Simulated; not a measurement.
Species: Cf. Configuration: [Rn] 5f10 7s2.

Calculated with a radial shooting solver on a logarithmic mesh with Libxc functionals: Dirac Kohn-Sham, LDA (Slater exchange, Perdew-Wang correlation), spin-unpolarised, spherical densities, finite nucleus; open shells fill j = l - 1/2 first; Fermi nuclear charge, rms radius 5.84 fm (estimated from 0.836 A^(1/3) + 0.57 fm).

Energy parts (eV):
total: -899596.47
kinetic: 1141389.52
electron-nucleus: -2359547.70
Hartree: 332795.12
exchange-correlation: -14233.41

Orbitals (lengths in bohr, moments of r in powers of bohr; <r^-3> diverges for s and p1/2):
1s1/2: occ. 2; eigenvalue (eV) -135009.6; <r^2> 0.0002184; <r> 0.01241; small-component weight 1.48e-01
2s1/2: occ. 2; eigenvalue (eV) -25841.43; <r^2> 0.003181; <r> 0.05120; small-component weight 3.53e-02
2p1/2: occ. 2; eigenvalue (eV) -25016.14; <r^2> 0.002153; <r> 0.04102; small-component weight 3.55e-02
2p3/2: occ. 4; eigenvalue (eV) -19755.81; <r^-3> 44540; <r^2> 0.003310; <r> 0.05209; small-component weight 2.92e-02
3s1/2: occ. 2; eigenvalue (eV) -6651.614; <r^2> 0.02063; <r> 0.1337; small-component weight 1.22e-02
3p1/2: occ. 2; eigenvalue (eV) -6265.414; <r^2> 0.01837; <r> 0.1250; small-component weight 1.22e-02
3p3/2: occ. 4; eigenvalue (eV) -5033.549; <r^-3> 11360; <r^2> 0.02441; <r> 0.1448; small-component weight 1.03e-02
3d3/2: occ. 4; eigenvalue (eV) -4419.139; <r^-3> 2036; <r^2> 0.01816; <r> 0.1244; small-component weight 1.02e-02
3d5/2: occ. 6; eigenvalue (eV) -4178.590; <r^-3> 1506; <r^2> 0.01975; <r> 0.1301; small-component weight 9.79e-03
4s1/2: occ. 2; eigenvalue (eV) -1753.426; <r^2> 0.09442; <r> 0.2889; small-component weight 4.55e-03
4p1/2: occ. 2; eigenvalue (eV) -1574.258; <r^2> 0.09325; <r> 0.2859; small-component weight 4.46e-03
4p3/2: occ. 4; eigenvalue (eV) -1242.709; <r^-3> 3103; <r^2> 0.1194; <r> 0.3242; small-component weight 3.73e-03
4d3/2: occ. 4; eigenvalue (eV) -957.4058; <r^-3> 529.7; <r^2> 0.1168; <r> 0.3184; small-component weight 3.52e-03
4d5/2: occ. 6; eigenvalue (eV) -897.8779; <r^-3> 380.2; <r^2> 0.1248; <r> 0.3295; small-component weight 3.35e-03
4f5/2: occ. 6; eigenvalue (eV) -521.6030; <r^-3> 97.60; <r^2> 0.1142; <r> 0.3132; small-component weight 3.01e-03
4f7/2: occ. 8; eigenvalue (eV) -505.2850; <r^-3> 90.53; <r^2> 0.1180; <r> 0.3185; small-component weight 2.94e-03
5s1/2: occ. 2; eigenvalue (eV) -399.0878; <r^2> 0.3893; <r> 0.5898; small-component weight 1.56e-03
5p1/2: occ. 2; eigenvalue (eV) -325.7280; <r^2> 0.4161; <r> 0.6084; small-component weight 1.46e-03
5p3/2: occ. 4; eigenvalue (eV) -240.9430; <r^-3> 788.7; <r^2> 0.5342; <r> 0.6896; small-component weight 1.19e-03
5d3/2: occ. 4; eigenvalue (eV) -133.1360; <r^-3> 114.4; <r^2> 0.6531; <r> 0.7581; small-component weight 9.76e-04
5d5/2: occ. 6; eigenvalue (eV) -120.5487; <r^-3> 80.50; <r^2> 0.7027; <r> 0.7863; small-component weight 9.16e-04
5f5/2: occ. 6; eigenvalue (eV) -4.8562; <r^-3> 10.22; <r^2> 1.779; <r> 1.186; small-component weight 4.57e-04
5f7/2: occ. 4; eigenvalue (eV) -3.2486; <r^-3> 9.049; <r^2> 1.991; <r> 1.243; small-component weight 4.28e-04
6s1/2: occ. 2; eigenvalue (eV) -55.9046; <r^2> 1.911; <r> 1.307; small-component weight 3.73e-04
6p1/2: occ. 2; eigenvalue (eV) -34.3243; <r^2> 2.409; <r> 1.461; small-component weight 2.96e-04
6p3/2: occ. 4; eigenvalue (eV) -21.3852; <r^-3> 110.5; <r^2> 3.461; <r> 1.747; small-component weight 2.05e-04
7s1/2: occ. 2; eigenvalue (eV) -4.1737; <r^2> 17.28; <r> 3.896; small-component weight 3.66e-05

The highest occupied level is 5f7/2 at -3.249 eV. Summed over all electrons, <r^2> = 90.34 bohr^2, which gives a Langevin (diamagnetic) susceptibility term of -71.5 x 10^-6 cm^3/mol. The density falls to 0.001 e/bohr^3 at r = 5.06 bohr. The electron density at the nucleus is 1.023e+07 e/bohr^3.

Run on one thread of a shared host, so times are rough (Arm Neoverse V2): 0.19 s of CPU time, 0.19 s wall, 16 iterations on 2440 mesh points.
